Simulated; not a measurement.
Reaction (ligand exchange at the Al–O bond): `[CH3][AlH][OH]` + `C#CO` → `C#C[O][AlH][CH3]` + H₂O

Program: an electronic-structure code. Geometries: PBE0-D4/def2-TZVP. ΔE: electronic, gas phase. CCSD(T)/CBS adds triple-zeta CCSD(T) − MP2 to the extrapolated MP2 energy (def2 sets, frozen cores). This one scheme is used for every species. Each species was taken in one conformer, which may not be the lowest.

| species | CCSD(T)/CBS(def2) energy (Eh) |
| --- | --- |
| `[CH3][AlH][OH]` | -358.31021 |
| `C#CO` | -152.38380 |
| `C#C[O][AlH][CH3]` | -434.32296 |
| H₂O | -76.37941 |

Q: Work out ΔE.

A: ΔE = (-434.32296) + (-76.37941) − (-358.31021) − (-152.38380) = -0.00836 Eh = -0.23 eV.

Largest T1 diagnostic among the species: 0.013.

From BLYP to BHLYP (50 % exact exchange), in def2-TZVPP and without D4, ΔE moves by −0.04 eV. At CCSD(T), def2-SVP lies +0.08 eV from the extrapolated value and def2-TZVPP +0.03 eV. Leaving LDA and LC-ωPBE aside and taking each functional with its dispersion term where it has one, the values, not all of them listed here, spread over 0.05 eV, from BHLYP-D4 to ωB97M-V.

Wall times of runs on species here (3 to 10 atoms): CCSD(T)/def2-SVP single point (4 runs), 0.15 to 6 s each; PBE0-D4/def2-TZVP vibrational analysis (4 runs), 0.8 s to 3.7 min each. They ran on 2 to 4 threads of Arm Neoverse V1 or Arm Neoverse V2 (where recorded). Some hosts were shared with other jobs. The program was a development build.
